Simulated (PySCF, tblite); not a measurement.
Isomers of [C5H14PSi]+ (charge +1). All values are computed: GFN2-xTB (tblite) harmonic vibrations without scaling, gas phase. Against measured fundamentals such values can be off by several per cent, at times by over 20. Modes of hydrogen on phosphorus and silicon can be 10 to 20 % off. One conformer each.

Electronic energies: PBE0/pcSseg-1 single points on the GFN2-xTB geometries (PySCF, gas phase).

```tsv
SMILES	electronic energy, lowest = 0 (kcal/mol)
C[C@@H]1[C@H]([SiH3])C[P@H+]1C	3.7
C=CC[P@@H+](C)C[SiH3]	0.0
C[P@@H+](C[SiH3])C1CC1	0.3
```

How do GFN2-xTB zero-point energies change the relative energies?

| SMILES | ZPE (kcal/mol) | of it from modes above 1550 cm⁻¹ | electronic (kcal/mol) | with ZPE, lowest = 0 (kcal/mol) | lowest mode (cm⁻¹) | rings |
| --- | --- | --- | --- | --- | --- | --- |
| C=CC[P@@H+](C)C[SiH3] | 103.8 | 58.8 | 0.0 | 0.0 | 28 | 0 |
| C[P@@H+](C[SiH3])C1CC1 | 105.2 | 56.6 | 0.3 | 1.7 | 42 | 1 |
| C[C@@H]1[C@H]([SiH3])C[P@H+]1C | 105.9 | 56.0 | 3.7 | 5.8 | 71 | 1 |

The zero-point energies span 2.1 kcal/mol, from `C=CC[P@@H+](C)C[SiH3]` to `C[C@@H]1[C@H]([SiH3])C[P@H+]1C`. The order is unchanged.

And how do the electronic energies of GFN2-xTB itself compare?

`C=CC[P@@H+](C)C[SiH3]` 6.5; `C[P@@H+](C[SiH3])C1CC1` 0.0; `C[C@@H]1[C@H]([SiH3])C[P@H+]1C` 0.3 kcal/mol, lowest = 0. Against the energies above, taken from the same isomer `C=CC[P@@H+](C)C[SiH3]`, the largest difference is 9.9 kcal/mol.

What do entropy and thermal enthalpy add at 298.15 K and 1 bar (rigid rotor, harmonic oscillator, one conformer each)?

| SMILES | point group | symmetry number | S (cal/(mol K)) | H − H(0) (kcal/mol) | ZPE + H − H(0) − TS (kcal/mol) |
| --- | --- | --- | --- | --- | --- |
| C=CC[P@@H+](C)C[SiH3] | C1 | 1 | 109.0 | 8.06 | 79.4 |
| C[P@@H+](C[SiH3])C1CC1 | C1 | 1 | 103.9 | 7.59 | 81.8 |
| C[C@@H]1[C@H]([SiH3])C[P@H+]1C | C1 | 1 | 97.9 | 7.19 | 83.9 |

Timing: 3 of the runs behind this (PBE0/pcSseg-1 NMR shielding; inputs of 21 atoms) took 35 to 96 s of wall time each, on one thread (processor not recorded).
